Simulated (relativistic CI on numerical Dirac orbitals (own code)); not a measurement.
**One change at a time: Md²³⁺**

Base calculation: Dirac-Coulomb-Breit CI, KLI orbitals optimised for each configuration, model QED, unscaled Slater integrals.

Configuration list (outside the closed core [Kr] 4d10 4f14): 5s2.5p6.5d10, 5s2.5p6.5d9.5f, 5s2.5p6.5d9.6s, 5s2.5p6.5d9.5g, 5s2.5p5.5d10.5f, 5s2.5p6.5d9.6p, 5s2.5p6.5d9.6d, 5s2.5p5.5d10.5g, 5s.5p6.5d10.5f, 5s2.5p5.5d10.6s, 5s2.5p6.5d9.7s, 5s2.5p6.5d9.6f, 5s2.5p6.5d9.7p, 5s.5p6.5d10.5g, 5s2.5p5.5d10.6p, 5s2.5p6.5d9.7d, 5s2.5p6.5d9.6g, 5s2.5p6.5d9.8s, 5p6.5d10.5f2, 5p6.5d9.5f3, 5p6.5d9.5f2.6s, 5p6.5d9.5f2.5g, 5p5.5d10.5f3, 5p6.5d9.5f2.6p, 5p6.5d9.5f2.6d. Double excitations out of closed p, d and f shells are left out; levels of such configurations are missing from the list, as are those of other unlisted configurations, and high levels can miss mixing partners. These lack a partner that the ground configuration has and come out too high: 5s2.5p5.5d10.5g, 5s2.5p5.5d10.6s, 5s2.5p6.5d9.7s, 5s2.5p6.5d9.6f, 5s2.5p6.5d9.7p.

Variants: (1) one mean potential for all configurations; (2) non-relativistic limit. Shifts of the energy above 5s2.5p6.5d10 1S_0, in cm⁻¹, for the lowest level and the first level of each name with at least 55 % of one term (blank where a level changes its place among those of its configuration and J or its character, or is not in the variant):

| Level | Base | Δ(1) | Δ(2) |
| --- | --- | --- | --- |
| 5s2.5p6.5d10 1S_0 | 0 | 0 | 0 |
| 5s2.5p6.5d9.6s 3D_3 | 1169220 | -1851 | +519743 |
| 5s2.5p6.5d9.5f 3P°_0 | 1176879 | -1146 | +3981 |
| 5s2.5p6.5d9.5f 3P°_1 | 1191270 | -1148 | -10410 |
| 5s2.5p6.5d9.5f 3H°_5 | 1214275 | -1150 | -6989 |
| 5s2.5p6.5d9.5f 3F°_3 | 1230881 | -1145 | -2460 |
| 5s2.5p6.5d9.5f 3H°_6 | 1233661 | -1168 | -26375 |
| 5s2.5p6.5d9.5f 3F°_4 | 1260133 | -1162 | -31712 |
| 5s2.5p6.5d9.5f 3G°_5 | 1269919 | -1164 |  |
| 5s2.5p6.5d9.5f 3D°_1 | 1299723 | -1168 | -69804 |
| 5s2.5p6.5d9.6s 3D_1 | 1315870 | -1625 | +373093 |
| 5s2.5p6.5d9.5f 3H°_4 | 1355341 | -1196 |  |
| 5s2.5p6.5d9.5f 3G°_3 | 1392485 | -1196 | -144779 |
| 5s2.5p6.5d9.5f 1P°_1 | 1590196 | -860 | -49073 |

At this charge energies of transitions that change n are usually good to better than 1 %, and those within a shell (Δn = 0) to a few per cent.

Ionisation energy from the two ground configurations alone: base 658.285 eV. The NIST ASD value (theoretical) is 659 eV.

LS names give the leading component of a level, which can be under half, so a name can repeat, a term be missing and a line seem to break the LS rules.

Run times: 3 timed runs behind this needed 5.7 to 7.7 s of wall time each, on one thread of Intel Xeon Platinum 8259CL (Skylake/Cascade Lake). The hosts were shared with other jobs, which can slow a run.
